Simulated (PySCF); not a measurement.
## ²⁹Si chemical shifts

Computational details: coordinates at the GFN2-xTB level, GIAO PBE0/pcSseg-1 shieldings, in PySCF (one conformer, in vacuum, rapidly exchanging positions averaged, relativity neglected).

Shieldings were converted by a linear fit to measured shifts: ²⁹Si (scatter 8.9 ppm rms, 25.8 ppm with the 6 outliers that the fit left out vs TMS, solution or neat liquid). A few per cent of atoms miss by over 2 rms, more outside the fitted compound classes.

Question: Give the ²⁹Si shifts of `C[C@@H]1CCCS[SiH2]S1`, `C=C[Si@@H](Cl)[SiH2]C#N`, `C[Si@H](S)SC1(C)CC1`, `CSC1([SiH2]S)CCC1`.

Answer: 
| compound | environment | δ (ppm) |
| --- | --- | --- |
| C[C@@H]1CCCS[SiH2]S1 | silicon bonded to 2 S, 2 H, in a 7-membered ring | -22.3 |
| [CH2:1]=[CH:2][Si@@H:3]([Cl:4])[SiH2:5][C:6]#[N:7] | Si3: silicon bonded to C, Cl, Si, H | -23.7 |
| [CH2:1]=[CH:2][Si@@H:3]([Cl:4])[SiH2:5][C:6]#[N:7] | Si5: silicon bonded to C, Si, 2 H | -94.6 |
| C[Si@H](S)SC1(C)CC1 | silicon bonded to C, 2 S, H | 0.0 |
| CSC1([SiH2]S)CCC1 | silicon bonded to C, S, 2 H | -28.9 |

Time and hardware: 4 timed runs behind this (PBE0/pcSseg-1 NMR shielding; inputs of 13 to 20 atoms) took 23 to 86 s of wall time each, on one thread of Arm Neoverse N1 or Arm Neoverse V1. The hosts were shared with other jobs.
